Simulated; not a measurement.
Cd IV, configuration [Kr] 4d9 (the NIST ground configuration). Method: scalar-relativistic Kohn-Sham, B86b exchange with PBE correlation, spin-polarised, spherical densities, point nucleus; open shells are filled with parallel spins first (spin-orbit coupling, left out, can overturn this in heavy ions); computed with a radial shooting solver on a logarithmic mesh with Libxc functionals.

Unscreened Slater integrals over Kohn-Sham orbitals (eV). They are taken over the spin-up orbitals.

| integral | value |
|---|---|
| F0(4d,4d) | 20.611 |
| F2(4d,4d) | 10.342 |
| F4(4d,4d) | 6.7914 |
| F0(4d,4p) | 22.755 |
| F2(4d,4p) | 11.347 |
| G1(4d,4p) | 14.341 |
| G3(4d,4p) | 8.7977 |
| F0(4d,4s) | 23.460 |
| G2(4d,4s) | 10.659 |
| F0(4p,4p) | 25.708 |
| F2(4p,4p) | 13.494 |
| F0(4p,4s) | 26.735 |
| G1(4p,4s) | 18.166 |
| F0(4s,4s) | 27.913 |

Derived for the open shells (J is the average intra-shell exchange parameter used in DFT+U). 4d: Racah B = F2/49 - 5 F4/441 = 0.1341 eV, C = 35 F4/441 = 0.5390 eV, C/B = 4.02, F4/F2 = 0.657, J = (F2 + F4)/14 = 1.224 eV.

The run behind this took 0.19 s on one thread (processor not recorded).
